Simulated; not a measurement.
Cu(CNMe)(SH) (C₂H₄CuNS), relaxed as a singlet with RKS r2SCAN-D4/def2-SVP, starting from the GFN2-xTB geometry. Force threshold 0.02 eV/Å.

Start:

| atom | x (Å) | y (Å) | z (Å) |
| --- | --- | --- | --- |
| Cu1 | 0.596 | -1.956 | 0.350 |
| C2 | 0.167 | -0.240 | 0.043 |
| N3 | -0.103 | 0.876 | -0.155 |
| C4 | -0.418 | 2.205 | -0.394 |
| H5 | 0.502 | 2.772 | -0.549 |
| H6 | -0.956 | 2.612 | 0.465 |
| H7 | -1.045 | 2.276 | -1.285 |
| S8 | 1.232 | -4.005 | 0.716 |
| H9 | 0.025 | -4.540 | 0.809 |

(1) Estimate the energy that the relaxation releases and the steps that it takes.

(2) Does the start keep its bonding?

(3) Predict the relaxed structure.

## Answers

(1) 4.9 kJ/mol, in 8 steps; 15 s on 4 threads of Arm Neoverse V1 on a shared host. No frequencies were taken in this run, so the end may be a saddle point.

(2) By distances, no bond broke or formed. The bond that changes most is Cu1–S8, from 2.18 to 2.14 Å (atoms count from 1).

(3) 
```xyz
9

Cu    0.6667   -1.9857    0.3555
C     0.2197   -0.2705    0.0487
N    -0.0778    0.8492   -0.1517
C    -0.4283    2.1908   -0.3914
H     0.4789    2.7927   -0.5532
H    -0.9768    2.5991    0.4713
H    -1.0660    2.2614   -1.2858
S     1.2375   -4.0164    0.7187
H    -0.0538   -4.4207    0.7879
```
Bond lengths: 2 × C–N 1.18 to 1.41 Å; 1 × C–Cu 1.80 Å; 1 × Cu–S 2.14 Å; 3 × C–H 1.10 Å; 1 × H–S 1.35 Å.
